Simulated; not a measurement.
Basis sets compared for the cluster Zr2C2 (the lowest singlet isomer of a short search). Charge 0, multiplicity 1. Geometry PBE0-D4/def2-TZVP. The program on 4 threads of Arm Neoverse V1 on a shared host; times are rough, and most runs start from earlier orbitals.

| atom | x (Å) | y (Å) | z (Å) |
| --- | --- | --- | --- |
| Zr1 | -0.316 | -1.778 | -0.122 |
| Zr2 | 1.353 | 0.075 | 0.158 |
| C3 | -0.782 | 0.262 | -0.075 |
| C4 | -0.255 | 1.441 | 0.039 |

In the def2 sets Zr takes a core potential; there is no spin–orbit coupling. Another isomer (singlet) lies 0.08 eV lower at r2SCAN-D4/def2-TZVP.

Binding counts from free atoms (Zr triplet, C triplet) in the same basis, without a counterpoise term.

```csv
level,functions,energy (Eh),HOMO (eV),LUMO (eV),binding per atom (eV),wall time
PBE-D4/def2-SVP,90,-169.9789,-3.99,-3.37,–,1.1 s
PBE-D4/def2-TZVP,142,-170.0886,-3.98,-3.35,–,1.6 s
PBE0-D4/def2-SVP,90,-169.9087,-4.72,-2.31,4.41,1.2 s
PBE0-D4/def2-TZVP,142,-170.0186,-4.71,-2.28,4.38,2 s
```

(1) Estimate the rows for PBE-D4/def2-TZVPD, PBE0-D4/def2-TZVPD.

Answers

(1) 
```
             level  functions  energy (Eh)  HOMO (eV)  LUMO (eV)  binding per atom (eV)  wall time
 PBE-D4/def2-TZVPD        154    -170.0889      -3.98      -3.35                      –      1.7 s
PBE0-D4/def2-TZVPD        154    -170.0188      -4.71      -2.28                   4.38      2.1 s
```
